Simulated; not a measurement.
Reactions of `O=CC1CO1`.

Calculated with an electronic-structure code (gas phase, PBE0-D4/def2-TZVP geometries, no zero-point term in ΔE). CCSD(T)/CBS is the MP2 limit (def2-TZVPP, def2-QZVPP) plus CCSD(T) − MP2 in def2-TZVPP, frozen cores. This one scheme is used for every species, atoms too. Functionals use def2-TZVPP. No spin–orbit coupling; open shells (•) take unrestricted orbitals. Spin–orbit coupling would lower the free atoms: a little for C, O. Bonds to Ge are less sure, by a few kJ/mol each and by 10 to 20 or more in all where they break to atoms, as the def2 sets lack core-valence functions. Scalar relativity is left out up to krypton. One conformer a species, not always the lowest.

```
                                            reaction  PBE0-D4 (kcal/mol)  ωB97X-V (kcal/mol)  CCSD(T)/CBS(def2) (kcal/mol)
     `O=CC1CO1` + `O[SiH3]` → `[SiH3]OC1CO1` + `C=O`                12.6                11.2                          12.3
                     `O=CC1CO1` → 3 C• + 4 H• + 2 O•               921.1               914.9                         910.4
`O=CC1CO1` + `[OH][GeH3]` → `O=C[O][GeH3]` + `C1CO1`               -12.5               -12.8                         -11.1
                            `O=CC1CO1` → `O=C/C=C\O`               -28.3               -25.1                         -27.5
           `O=CC1CO1` + `S=CS` → `O=CSC=S` + `C1CO1`                -0.1                 1.0                           0.5
        `O=CC1CO1` + GeH₄ → `[GeH3][CH]1CO1` + `C=O`                 8.0                 7.4                           5.6
```

Largest T1 diagnostic: 0.019, for `O=CSC=S`.

Wall-clock times of runs on species here (4 to 11 atoms): PBE0-D4/def2-TZVPP single point (12 runs), 0.35 to 3.8 s each; PBE0-D4/def2-TZVP relaxation (12 runs), 2.2 to 36 s each; CCSD(T)/def2-TZVPP single point (12 runs), 1 s to 2.4 min each; CCSD(T)/def2-QZVPP single point (3 runs), 7 to 33 s each. They ran on 2 to 4 threads of various Arm Neoverse and Intel Xeon processors (where recorded). Some hosts were shared, so the times are rough. The program was a development build.
